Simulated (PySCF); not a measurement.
C3H7NOSi.
InChI=1S/C3H7NOSi/c1-5-6-3-2-4/h3,6H2,1H3

Torsions of this conformer, `[CH3:1][O:2][SiH2:3][CH2:4][C:5]#[N:6]`: C1–O2–Si3–C4 -179°, O2–Si3–C4–C5 -179°.

The closed-shell ground state was solved at several levels (PySCF, density fitting, gas phase, non-relativistic). The structure is a single PBE0-D3(BJ)/def2-SVP conformer in the gas phase; no vibrational or solvent corrections.

| level | basis functions | total energy (Eh) | HOMO (eV) | LUMO (eV) | gap (eV) | dipole (D) |
| --- | --- | --- | --- | --- | --- | --- |
| PBE0/6-31G* | 102 | -537.5745 | -8.33 | 0.45 | 8.78 | 4.50 |
| LC-wPBE/pcSseg-1 | 144 | -537.7279 | -11.32 | 2.50 | 13.82 | 4.74 |
| wB97X-D/pcSseg-1 | 144 | -537.8877 | -10.47 | 2.00 | 12.47 | 4.75 |
| OPBE/pcSseg-1 | 144 | -537.8104 | -6.98 | -0.45 | 6.53 | 4.54 |
| mPW1PW91/pcSseg-1 | 144 | -537.9216 | -8.59 | 0.24 | 8.83 | 4.72 |
| PBE0/pcSseg-2 | 321 | -537.7173 | -8.61 | -0.11 | 8.50 | 4.70 |
| PBE0/cc-pVTZ | 282 | -537.7027 | -8.53 | 0.15 | 8.68 | 4.62 |
| PBE0/cc-pVDZ | 123 | -537.6058 | -8.33 | 0.47 | 8.80 | 4.38 |
| B97-D/pcSseg-1 | 144 | -537.7995 | -7.04 | -0.53 | 6.51 | 4.64 |
| PBE0/IGLO-III | 289 | -537.7154 | -8.58 | -0.02 | 8.56 | 4.72 |
| PBE0/6-311+G(2d,p) | 212 | -537.6857 | -8.58 | -0.22 | 8.36 | 4.69 |

Task: What might B97-2/pcSseg-1 (144 basis functions) give for the same quantities?

Result: Total energy -537.8987 Eh, HOMO -8.29 eV, LUMO 0.24 eV, gap 8.53 eV, dipole 4.68 D.

Task: Over all these levels, which gives the widest orbital gap and which the narrowest?

Result: LC-wPBE/pcSseg-1 (range-separated hybrid) has the widest, 13.82 eV, and B97-D/pcSseg-1 (GGA) the narrowest, 6.51 eV. The two share the basis. From the narrowest to the widest the HOMO moves by -4.28 eV and the LUMO by +3.03 eV.

Task: How much does the basis alone move the frontier levels among the 6 PBE0 rows?

Result: The HOMO by 0.28 eV and the LUMO by 0.69 eV. By rising basis size (HOMO, LUMO in eV): 6-31G* -8.33, 0.45; cc-pVDZ -8.33, 0.47; 6-311+G(2d,p) -8.58, -0.22; cc-pVTZ -8.53, 0.15; IGLO-III -8.58, -0.02; pcSseg-2 -8.61, -0.11.

Task: In the pcSseg-1 basis, how does the gap go with the fixed share of exact exchange?

Result: B97-D (0 %) 6.51 eV; OPBE (0 %) 6.53 eV; B97-2 (21 %) 8.53 eV; mPW1PW91 (25 %) 8.83 eV. Each rise in the share widens the gap here.

Task: How far do the dipole and the HOMO energy spread over the levels?

Result: The dipole runs from 4.38 to 4.75 D (mean 4.64 D) and the HOMO from -11.32 to -6.98 eV.

B97-D and wB97X-D is run here without its empirical dispersion term; that term would change no orbital, density or response property at a fixed geometry.

Cost: 12 timed runs behind this (inputs of 13 atoms) took 14 to 76 s of wall time each (median 26 s), on one thread of Arm Neoverse N1. Of these: PBE0/6-31G* NMR shielding, 14 s; mPW1PW91/pcSseg-1 NMR shielding, 17 s; wB97X-D/pcSseg-1 NMR shielding, 23 s; LC-wPBE/pcSseg-1 NMR shielding, 32 s; PBE0/IGLO-III NMR shielding, 56 s; PBE0/pcSseg-2 NMR shielding, 76 s. The times give a sense of scale, and aren't a controlled comparison. The hosts were shared, so the times are rough.
